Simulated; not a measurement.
Several starts with the same atoms were relaxed. C2H4N, drawn as [CH2]N=C. Multiplicity 2 throughout.

Atoms are numbered as in this geometry, which each start damages in one way:

```xyz
7

C      1.1409    -0.0711    -0.2916
N      0.0175     0.5343    -0.1263
C     -1.1397     0.1378     0.2785
H      1.2341    -1.1480    -0.4253
H      2.0283     0.5309    -0.3789
H     -1.9903     0.7544     0.0435
H     -1.2908    -0.7382     0.9002
```
Charge 0, spin multiplicity 2.

A. positions of N2 and C3 exchanged
B. bond C1-N2 stretched by 0.5 A
C. bond C3-H7 stretched by 1.4 A
D. positions of C1 and N2 exchanged
E. all coordinates scaled by 0.88
F. all coordinates scaled by 1.25

### Question
Which starts end as the molecule drawn (same bond graph) with CAM-B3LYP/def2-TZVP, unrestricted?

### Answer
B, C, E, F. The others end as: A → lost C–N, C–H, C–H; formed C–C, N–H, N–H (bonds: 1 C–C, 2 C–H, 1 C–N, 2 H–N); D → lost C–H, C–H, N–C; formed C–C, N–H, N–H (bonds: 1 C–C, 2 C–H, 1 C–N, 2 H–N).

```
   first stationary point  ΔE (kcal/mol)
-  ----------------------  -------------
A                 minimum           12.0
B                 minimum            0.0
C                 minimum            0.0
D                 minimum           12.0
E                 minimum            0.0
F                 minimum            0.0
```

ΔE is the electronic energy of the final structure above the lowest one found. Bonds are judged by distance (1.2 times the sum of covalent radii, 1.32 for bridging hydrogen, 1.5 where pieces are held stiffly; atoms across a flat four-ring of two O, N, S or halogen bridges, and doubly bridged s-block atoms, are not joined). An optimiser finds the nearest stationary point, so a lower structure may exist.
